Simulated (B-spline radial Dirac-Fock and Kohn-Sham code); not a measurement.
## Mt: non-radiative channels of the M4 vacancy

System: neutral meitnerium, configuration 1s2 2s2 2p6 3s2 3p6 3d10 4s2 4p6 4d10 4f14 5s2 5p6 5d10 5f14 6s2 6p6 6d7 7s2 (predicted ground configuration).

These are calculated numbers from a radial finite-basis atomic code; the model is independent-particle rates on relativistic LDA orbitals of the hole state (multipoles up to L = 3, Coulomb Auger matrix elements, transition energies from Dirac-Fock). Kinetic energies are configuration averages from the vacuum level; the two-hole energies are estimated from single-hole states.

```
transition  kinetic energy (eV)  width (meV)  share (%)
   M4-M5O4                    –          233        4.1
   M4-M5O6                309.7          334        5.9
   M4-N1N4               1842.1          139        2.5
   M4-N2N4               2085.9          124        2.2
   M4-N1N6               2429.0          107        1.9
   M4-N2N6               2669.2          114        2.0
   M4-N2N7               2696.8         77.4        1.4
   M4-N3N4               2712.6          215        3.8
   M4-N4N4               3080.1          207        3.7
   M4-N4N5               3184.8          392        7.0
   M4-N4N6               3672.3          259        4.6
   M4-N4N7               3697.9          297        5.3
   M4-N5N6               3774.0          324        5.8
   M4-N4O3               4176.3         57.5        1.0
   M4-N6N6               4257.6          320        5.7
   M4-N6N7               4286.0          902       16.0
   M4-N4O4                    –         79.7        1.4
   M4-N4O5               4358.3         90.0        1.6
   M4-N5O4                    –         58.3        1.0
   M4-N4O7               4549.0         49.0        0.9
   M4-N6O5               4948.4         69.4        1.2
   M4-N6O6               5134.3         88.5        1.6
   M4-N6O7               5138.9          137        2.4
   M4-N7O6               5163.4          104        1.9
```

A dash stands for an energy that rests on an unreliable hole state.

The listed channels hold 85 % of the non-radiative rate. Summed by principal shells, of 5.63 eV in all: MNN 64.0 %, MNO 20.9 %, MMO 11.3 %, MOO 1.7 %, MNP 1.3 %, MMP 0.5 %.
